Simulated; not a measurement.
CH$_{3}$FGeOS, SMILES `[F][Ge]1([SH])[CH2][O]1`, relaxed with RKS PBE0-D4/def2-TZVP in the Gaussian-basis code of the program from a PBE-D4/def2-SVP geometry. The force threshold is 0.005 eV/Å; the program also tests the step.

Charge 0, multiplicity 1.

Start:

```xyz
8

F     1.951    1.282    0.364
Ge    0.331    0.684    0.049
S    -1.154    1.872    1.183
C     0.127   -0.951   -0.935
O     0.168   -1.105    0.497
H    -1.595    0.721    1.769
H     1.011   -1.322   -1.496
H    -0.840   -1.181   -1.431
```

(1) How much energy does the relaxation release, and in how many steps? (Best estimate.)

(2) Which bonds change most? (Best estimate.)

(3) Give the relaxed structure. (Estimate.)

Answers

(1) Computed: 0.09 eV, in 14 steps, 2 of them rejected.

(2) Computed: Ge2–O5 from 1.851 to 1.798 Å; Ge2–C4 from 1.919 to 1.882 Å; Ge2–S3 from 2.214 to 2.178 Å; F1–Ge2 from 1.756 to 1.724 Å.

(3) The program gave:
```xyz
8

F     1.919    1.336    0.283
Ge    0.373    0.581    0.183
S    -0.958    1.809    1.394
C     0.120   -0.927   -0.914
O     0.403   -1.189    0.497
H    -1.896    0.844    1.396
H     0.914   -1.230   -1.597
H    -0.875   -1.224   -1.242
```

Wall-clock time of a run on this molecule (8 atoms): PBE0-D4/def2-TZVP relaxation, 57 s. It ran on 4 threads of Arm Neoverse V1. The host was shared with other jobs. The program was a development build.
